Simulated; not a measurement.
CH8GeO2Si can be A, `[CH3][Ge]([OH])([OH])[SiH3]`, or B, `O[SiH2][CH2][GeH2][OH]`.

Gas-phase electronic energies from the program, PBE0-D4/def2-TZVP geometries. CCSD(T)/CBS is the MP2 limit (def2-TZVPP, def2-QZVPP) plus CCSD(T) − MP2 in def2-TZVPP, frozen cores. Functionals use def2-TZVPP. For Ge outer-core shells are correlated without core-valence functions, which leaves a few kJ/mol of doubt a bond. Scalar relativity is left out up to krypton. Each species was taken in one conformer, which may not be the lowest.

Task: Which is lower in electronic energy at CCSD(T)/CBS, and by how much? (An estimate is asked.)

Result: the program gave: B, by 12.1 kcal/mol.

Task: Give E(B) − E(A) in kcal/mol with B2PLYP, CCSD/def2-TZVPP, PBE-D4, r2SCAN-D4, MP2/def2-TZVPP, PBE0-D4, ωB97M-V. (Best estimate.)

Result: The calculation gave: B2PLYP -11.1, CCSD/def2-TZVPP -11.7, PBE-D4 -8.4, r2SCAN-D4 -11.0, MP2/def2-TZVPP -12.7, PBE0-D4 -10.3, ωB97M-V -12.8. None reverses the order clearly.

Largest T1 diagnostic: 0.012.

The D4 term adds −0.9 kcal/mol with B3LYP and −0.4 kcal/mol with PBE0; it sums over pairs of atoms, weighted by their polarisabilities, and B3LYP, whose exchange is more repulsive, gets the larger term. From PBE to PBE0 (25 % exact exchange), in def2-TZVPP and without D4, E(B) − E(A) moves by −2.1 kcal/mol.

B3LYP here is the variant with VWN-RPA as its local correlation; programs differ in this.

Wall-clock times of runs on species here (13 atoms): PBE0-D4/def2-TZVPP single point (2 runs), 2.8 to 3.3 s each; PBE-D4/def2-TZVPP single point (2 runs), 2.8 to 7 s each; MP2/def2-QZVPP single point (2 runs), 5.5 to 6.5 s each; PBE0-D4/def2-TZVP relaxation (2 runs), 54 to 61 s each. They ran on one NVIDIA H100 GPU, with 2 threads of AMD EPYC 7R13. The hosts and some GPUs were shared, and the program was a development build.
